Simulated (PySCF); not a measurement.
Numbering as in the mapped SMILES `[cH:1]1[cH:2][cH:3][c:4]([CH2:5][c:6]2[cH:7][cH:8][cH:9][n:10][cH:11]2)[cH:12][cH:13]1` (H(Xn): hydrogen on atom n).

- B3LYP/pcJ-1 coupling constants (without the spin–dipole term)
- coordinates at the PBE0-D3(BJ)/def2-SVP level
- NMR shieldings at B97-2/pcSseg-1/GIAO
- run in PySCF
- isolated molecule, a single conformation, non-relativistic, fast rotation and ring inversion assumed for equivalent nuclei

Question: Predict the 2D correlation tables (HSQC, COSY, HMBC).

Answer: 

HSQC (one-bond C–H):
```tsv
δH	δC	¹J(C,H) (Hz)
8.66 (H(C11))	151.6 (C11)	184
8.55 (H(C9))	150.6 (C9)	187
7.34 (H(C2)/H(C13))	131.1 (C2/C13)	166
7.30 (H(C7))	139.4 (C7)	167
7.26 (H(C1))	129.0 (C1)	167
7.22 (H(C3)/H(C12))	132.0 (C3/C12)	164
7.01 (H(C8))	125.3 (C8)	170
3.71 (H(C5))	41.6 (C5)	133
```

COSY cross peaks (|J| ≥ 2 Hz):
```tsv
δH	δH	abs. J (Hz)	bonds
8.66 (H(C11))	7.30 (H(C7))	2.3	4
8.55 (H(C9))	7.01 (H(C8))	5.2	3
7.34 (H(C2)/H(C13))	7.26 (H(C1))	8.3	3
7.34 (H(C2)/H(C13))	7.22 (H(C3)/H(C12))	8.5	3
7.30 (H(C7))	7.01 (H(C8))	8.7	3
```

HMBC (two and three bonds, |J| ≥ 2.5 Hz):
```tsv
δH	δC [abs. J in Hz]
8.66 (H(C11))	150.6 (C9) [12.0], 139.5 (C6) [8.9], 139.4 (C7) [5.7], 41.6 (C5) [3.6]
8.55 (H(C9))	151.6 (C11) [12.4], 139.4 (C7) [7.1], 125.3 (C8) [10.1]
7.34 (H(C2)/H(C13))	144.3 (C4) [7.9], 131.1 (C2/C13) [8.3]
7.30 (H(C7))	151.6 (C11) [6.1], 150.6 (C9) [7.2], 41.6 (C5) [4.2]
7.26 (H(C1))	132.0 (C3/C12) [8.2]
7.22 (H(C3)/H(C12))	132.0 (C3/C12) [6.8], 129.0 (C1) [7.9], 41.6 (C5) [4.9]
7.01 (H(C8))	150.6 (C9) [3.9], 139.5 (C6) [6.7]
3.71 (H(C5))	151.6 (C11) [5.9], 144.3 (C4) [6.0], 139.5 (C6) [6.2], 139.4 (C7) [5.5], 132.0 (C3/C12) [5.7]
```

Scale: ¹H (σ = 31.38 ppm), ¹³C (σ = 183.69 ppm) against TMS (reference shieldings calculated alike).

Short H···H contacts in this conformer between protons four or more bonds apart (candidates for NOE cross peaks, intensity ∝ r⁻⁶): H(C5)···H(C11) 2.33 Å, H(C3)···H(C5) 2.34 Å, H(C5)···H(C12) 2.74 Å.

Unscaled 3J(H,H) at this level run about 10 % above measured values. Shifts are as computed. Against solution values, carbons near 30 ppm lie about +1 ppm off and those near 130 ppm about +2 ppm. Of 1309 compounds with measured shifts, 239 miss one by over three times the rms of a fit or turn the order of signals round; such compounds aren't used in these exercises.

Wall-clock times with 24 atoms in the input: B97-2/pcSseg-1 NMR shielding, 61 s; B3LYP/pcJ-1 indirect spin-spin coupling, 3.3 min. They ran on 2 threads of Intel Xeon Platinum 8259CL. Each time covers all that its run computed. The hosts were shared with other jobs, which can slow a run.
